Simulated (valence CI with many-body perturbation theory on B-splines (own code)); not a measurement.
**Basis-set convergence for At⁴⁴⁺**

Computed by configuration interaction combined with many-body perturbation theory (CI+MBPT): five valence electrons over a frozen Dirac-Fock core [Kr], radial functions for each j: 7 s, 7 p, 8 d, 6 f, 4 g, 1 h, with the one-electron correlation potential Σ1, the two-electron term Σ2, the three-electron term Σ3, Breit, model QED; selected CI, second order for the rest, scaled by the run's own slope (own B-spline code, finite nucleus).

No measured spectrum was set against this ion. As an estimate, large intervals hold to a few tenths of a per cent, small ones and those within an open d or f shell to about a per cent. Among the levels kept, up to 420 cm⁻¹ of a level comes from second order outside the variational space, and about a tenth of that is noise between levels of different J, which matters for small intervals. Only levels of the ground parity were solved; by the run's estimate the other parity begins above the list, which can be wrong where configurations are misplaced.

The reference run has the lowest level (4d3/2^4 4d5/2) J=5/2 and an ionisation energy of 2268.00 eV. Its largest variational space holds 19999 state functions.

Levels are named by their leading jj configuration (3d3/2^4 stands for four electrons in 3d with j = 3/2), which in mixed levels can hold well under half, so a name can repeat and another be missing. Letters in brackets count levels of one name in rising energy.

Changed runs:
A. basis 6 s, 6 p, 5 d, 5 f, 1 g
B. basis 5 s, 5 p, 4 d, 4 f

Excitation energies of the reference run in cm⁻¹, and shifts in cm⁻¹:

```csv
Level,Reference,A,B
(4d3/2^3 4d5/2^2) J=5/2 [a],252273,-302,-706
(4d3/2^3 4d5/2^2) J=7/2 [a],296794,-126,+172
(4d3/2^3 4d5/2^2) J=3/2 [a],302724,-103,+146
(4d3/2^3 4d5/2^2) J=11/2,306279,-29,+173
(4d3/2^3 4d5/2^2) J=9/2,323762,-73,+565
(4d3/2^3 4d5/2^2) J=5/2 [b],336817,-73,+869
(4d3/2^3 4d5/2^2) J=1/2,350002,-45,+934
(4d3/2^3 4d5/2^2) J=7/2 [b],352813,+14,+1047
(4d3/2^3 4d5/2^2) J=3/2 [b],417884,+136,+1532
(4d3/2^2 4d5/2^3) J=5/2 [a],545017,-325,-641
(4d3/2^2 4d5/2^3) J=7/2 [a],578649,-271,-18
(4d3/2^2 4d5/2^3) J=11/2,584518,-174,-67
Ionisation energy (eV),2268.00,-0.08,-0.21
```

Time and hardware: 3 timed runs behind this took 40 s to 1.8 min of wall time each, on one thread of Arm Neoverse V2. The hosts were shared, so the times are rough.
